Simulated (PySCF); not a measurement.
PySCF input:

```python
from pyscf import gto, scf, mp, cc as ccmod

mol = gto.M(
    atom='''
    C    -1.14981457   -0.05477791   -0.04502006
    Si    0.54785519    0.02610017    0.02145083
    H    -1.76847219    0.83159725   -0.09957680
    H    -1.68390593   -0.99607076   -0.03559828
    H     1.39794796   -1.17454559    0.09584332
    H     1.28334497    1.30228411    0.00914054
    ''',
    basis='cc-pvdz',
    charge=0,
    spin=0,
    verbose=4,
)

mf = scf.RHF(mol)
mf.conv_tol = 1e-10
mf.max_cycle = 100
mf.kernel()
mp2 = mp.MP2(mf, frozen=6).run()
cc = ccmod.CCSD(mf, frozen=6)
cc.max_cycle = 100
cc.kernel()
et = cc.ccsd_t()
print(f'E(CCSD(T)) = {cc.e_tot + et:.9f}')
```

**Question.** Predict the final energy.

**Answer.** -329.34557 Eh (CCSD(T)/cc-pVDZ).
